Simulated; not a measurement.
Reactions of B$_{2}$H$_{4}$OS, SMILES `BB(O)S`.

Program: an electronic-structure code. Geometries: PBE0-D4/def2-TZVP. ΔE: electronic, gas phase. CBS: MP2 limit from def2 TZ/QZ plus the TZ coupled-cluster correction, frozen cores. This one scheme is used for every species, atoms too. Functionals use def2-TZVPP. Open shells (•) are unrestricted, without spin–orbit coupling. Spin–orbit coupling would lower the free atoms: a little for B, O, S. Each species was taken in one conformer, which may not be the lowest.

| reaction | ωB97X-V (kJ/mol) | PBE-D4 (kJ/mol) | CCSD/CBS(def2) (kJ/mol) | CCSD(T)/CBS(def2) (kJ/mol) |
| --- | --- | --- | --- | --- |
| `BB(O)S` + HCl → `OB(S)Cl` + BH₃ | -104 | -93 | -103 | -103 |
| `BB(O)S` + `O=COCF` → `BC(F)OC=O` + `OBS` | -11 | -6 | -10 | -10 |
| `BB(O)S` → 2 B• + 4 H• + O• + S• | 2884 | 2937 | 2818 | 2860 |
| `BB(O)S` + SiH₄ → `BB([SiH3])S` + H₂O | 109 | 92 | 104 | 101 |
| `BB(O)S` + H₂ → `BBO` + H₂S | 49 | 64 | 46 | 53 |
| `BB(O)S` + `N[SiH2]OC=O` → `O=COB(O)S` + `B[SiH2]N` | -3 | -6 | 0 | 0 |
| `BB(O)S` + `OCCO` → `BOCCO` + `OBS` | -165 | -158 | -167 | -167 |
| `BB(O)S` + `C[SiH](N)Cl` → `OBS` + `BC[SiH](N)Cl` | -41 | -37 | -42 | -43 |
| `BB(O)S` + H₂S → `OB(S)S` + BH₃ | -77 | -70 | -77 | -78 |
| `BB(O)S` + `CC(N)O` → `BNC(C)O` + `OBS` | -177 | -176 | -178 | -180 |

Largest T1 diagnostic: 0.016, for `BB([SiH3])S`.

Wall-clock times of runs on species here: PBE0-D4/def2-TZVP vibrational analysis (15 runs), 0.15 s to 3.1 min each. They ran on 2 to 4 threads of various AMD EPYC and Arm Neoverse processors (where recorded), plus one NVIDIA H100 GPU for one of the runs. Some shared hosts and GPUs; development build.
